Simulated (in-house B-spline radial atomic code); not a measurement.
# BHandHLYP excitations of the polonium ion Po⁶⁺

Method: BHandHLYP. Computed with a B-spline radial code for spherical atoms: linear response of the closed shell [Xe] 4f14 5d10 with the functional's adiabatic kernel; scalar-relativistic (spin-free one-electron X2C), finite nucleus, no spin-orbit coupling, no double excitations, S, P, D and F terms only; shells from n = 3 respond. Only terms of natural parity with L up to 3 were computed.

Spin-orbit coupling is strong here, so these LS terms don't match observed levels.

Command:
```bash
python run_td.py task.json out
```
Settings (radii: box in bohr, nucleus in fm):
```
Z                        84
electrons                78
configuration            [Xe] 4f14 5d10
hamiltonian              x2c
method                   bhandhlyp
box_radius               14.35
rms_radius               5.5628
intervals                69
```

Run time, properties included: 5.4 s on 1 thread of Intel(R) Xeon(R) Platinum 8375C CPU @ 2.90GHz (Ice Lake), on a shared host.

The lowest states, in the order of their Tamm-Dancoff energies; the method's threshold (minus the highest occupied level) is 106.25 eV. Labels give the largest channel, * marks a mixed state, and oscillator strengths are full-response dipole values. Semilocal kernels can invert the small singlet-triplet splittings of Rydberg terms. Energies in eV:

```json
{"state": "5d → 6s 3D", "full response": "24.111", "Tamm-Dancoff": "24.141", "oscillator strength": "-"}
{"state": "5d → 6s 1D", "full response": "25.348", "Tamm-Dancoff": "25.379", "oscillator strength": "-"}
{"state": "5d → 6p 3P", "full response": "39.97", "Tamm-Dancoff": "40.00", "oscillator strength": "-"}
{"state": "5d → 6p 3F", "full response": "40.44", "Tamm-Dancoff": "40.46", "oscillator strength": "-"}
{"state": "5d → 6p 1F", "full response": "?", "Tamm-Dancoff": "?", "oscillator strength": "-"}
{"state": "5d → 6p 1P", "full response": "?", "Tamm-Dancoff": "?", "oscillator strength": "?"}
{"state": "5d → 5f 3P", "full response": "57.75", "Tamm-Dancoff": "57.79", "oscillator strength": "-"}
{"state": "5d → 6d 3S", "full response": "59.07", "Tamm-Dancoff": "59.09", "oscillator strength": "-"}
{"state": "5d → 5f 3F", "full response": "59.15", "Tamm-Dancoff": "59.18", "oscillator strength": "-"}
{"state": "5d → 6d 3D", "full response": "59.98", "Tamm-Dancoff": "59.99", "oscillator strength": "-"}
```

(1) Where does 5d → 6p 1P lie?

(2) Where does 5d → 6p 1F lie?

(3) How large is the singlet-triplet splitting of 5d → 6s (D terms) in Tamm-Dancoff?

(4) What polarisabilities and dispersion coefficient does the method give?

## Answers

(1) At 42.06 eV in full response, 42.16 eV in Tamm-Dancoff, oscillator strength 1.13.

(2) At 41.14 eV in full response, 41.15 eV in Tamm-Dancoff.

(3) 1.24 eV, from the unrounded values.

(4) Dipole 2.24 bohr³, quadrupole 4.488 bohr⁵, C6 9.891 hartree·bohr⁶ for two such species.
